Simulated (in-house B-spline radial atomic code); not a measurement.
Spin-orbit splittings of orbital energies (j = l + 1/2 less j = l - 1/2) and ratios of mean radii (lower j over upper j) along the 38-electron series, configuration [Kr] 4d2. Computed with a B-spline radial code for spherical atoms: Dirac-Hartree-Fock, average of the configuration, finite nuclei.

```
  ion    Z  splitting of 2p (eV)  radius ratio of 2p  splitting of 3d (eV)  radius ratio of 3d  splitting of 4p (eV)  radius ratio of 4p
 U54+   92               3836.61             0.81854                186.79             0.96308                   302             0.91984
Np55+   93                     ?                   ?                     ?                   ?                     ?                   ?
Pu56+   94               4271.82             0.80894                206.76             0.96137                340.22             0.91553
Am57+   95               4505.71             0.80399                217.34              0.9605                360.86             0.91329
Cm58+   96                4751.3             0.79893                228.33             0.95962                 382.6             0.91099
Bk59+   97                     ?                   ?                     ?                   ?                     ?                   ?
Cf60+   98                     ?                   ?                     ?                   ?                     ?                   ?
Es61+   99               5563.14             0.78312                263.88             0.95691                454.83             0.90377
Fm62+  100               5861.05             0.77763                276.62             0.95598                481.47             0.90124
Md63+  101               6173.88             0.77202                289.84             0.95505                 509.5             0.89865
```

Question: Fill in the row of Np55+.

Answer: splitting of 2p (eV): 4049.09; radius ratio of 2p: 0.81378; splitting of 3d (eV): 196.58; radius ratio of 3d: 0.96223; splitting of 4p (eV): 320.63; radius ratio of 4p: 0.91771.

Question: Fill in the row of Bk59+.

Answer: splitting of 2p (eV): 5008.94; radius ratio of 2p: 0.79377; splitting of 3d (eV): 239.74; radius ratio of 3d: 0.95873; splitting of 4p (eV): 405.46; radius ratio of 4p: 0.90864.

Question: Fill in the row of Cf60+.

Answer: splitting of 2p (eV): 5279.31; radius ratio of 2p: 0.7885; splitting of 3d (eV): 251.59; radius ratio of 3d: 0.95782; splitting of 4p (eV): 429.52; radius ratio of 4p: 0.90624.

Question: With what power of Z does the column «splitting of 4p (eV)» change over this range?

Answer: A fit of the logarithm of its size against log Z from Z = 92 to 101 has slope 5.60. An unscreened hydrogenic electron would give 4 at low Z; screening and relativity both raise the apparent power.

Time and hardware: 10 timed runs behind this needed 0.43 to 1.1 s of wall time each (median 0.72 s), on one thread (processor not recorded).
